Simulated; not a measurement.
Isolated molecules relaxed with PBE0-D4/def2-TZVP; ΔE leaves out vibrations. CBS: MP2 limit from def2 TZ/QZ plus the TZ coupled-cluster correction, frozen cores. DFT in def2-TZVPP. B3LYP here is the variant with VWN-RPA as its local correlation; programs differ in this. One conformer a species, not always the lowest.

Consider the isomerisation: `O[SiH2]C[SiH2]F` → `C[SiH2]O[SiH2]F`.

Question: Is it downhill or uphill in electronic energy at CCSD(T)/CBS, and by how much? (An estimate is asked.)

Answer: Computed: Downhill: ΔE = -122.4 kJ/mol.

Question: What do these levels give: B3LYP-D4, ωB97X-V, B2PLYP, PBE, r2SCAN, PBE0, B3LYP, MP2/def2-TZVPP, HF/def2-QZVPP, SCS-MP2/def2-QZVPP, MP2/CBS(def2), CCSD/CBS(def2)? (Estimate.)

Answer: The calculation gave: B3LYP-D4 -126.4, ωB97X-V -121.3, B2PLYP -127.4, PBE -109.8, r2SCAN -121.3, PBE0 -114.6, B3LYP -127.3, MP2/def2-TZVPP -123.2, HF/def2-QZVPP -145.9, SCS-MP2/def2-QZVPP -127.9, MP2/CBS(def2) -122.9, CCSD/CBS(def2) -125.5 kJ/mol.

Largest T1 diagnostic among the species: 0.011.

From PBE to PBE0 (25 % exact exchange), in def2-TZVPP and without D4, ΔE moves by −4.8 kJ/mol. In def2-TZVPP, CCSD(T) changes the Hartree–Fock value by +21.1 kJ/mol (the triples alone add +3.0 kJ/mol) and MP2 changes it by +20.7 kJ/mol.

Wall times of runs on species here (12 atoms): PBE0-D4/def2-TZVPP single point (2 runs), 3.5 to 6 s each; wB97X-V/def2-TZVPP single point (2 runs), 9 to 15 s each; PBE0-D4/def2-TZVP relaxation (2 runs), 56 s to 4 min each; CCSD(T)/def2-TZVPP single point (2 runs), 3.4 to 6.1 min each. They ran on 4 threads of Arm Neoverse N1 or Arm Neoverse V1. The hosts were shared with other jobs. The program was a development build.
